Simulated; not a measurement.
All-electron atom: Pt+ in [Xe] 4f14 5d9. Method: Dirac Kohn-Sham, PBEsol, spin-unpolarised, spherical densities, finite nucleus; open shells fill j = l - 1/2 first; Fermi nuclear charge, rms radius 5.427 fm; computed with a radial shooting solver on a logarithmic mesh with Libxc functionals.

Spin-orbit splittings of the eigenvalues, e(l+1/2) - e(l-1/2), with zeta = 2 splitting/(2l+1) and mean radii in bohr:

shell  occ.  splitting (eV)  zeta (eV)  <r> j=l-1/2  <r> j=l+1/2
2p        6            1728       1152      0.05907      0.06750
3p        6           379.8      253.2       0.1768       0.1923
3d       10           81.89      32.76       0.1676       0.1724
4p        6           90.54      60.36       0.4180       0.4519
4d       10           16.84      6.736       0.4618       0.4731
4f       14           3.454     0.9870       0.5127       0.5200
5p        6           14.94      9.963        1.035        1.136
5d        9           1.373     0.5491        1.606        1.677
6p        0          0.9781     0.6521        3.441        3.813

The calculation behind this took 0.2 s of wall time on one thread (processor not recorded).
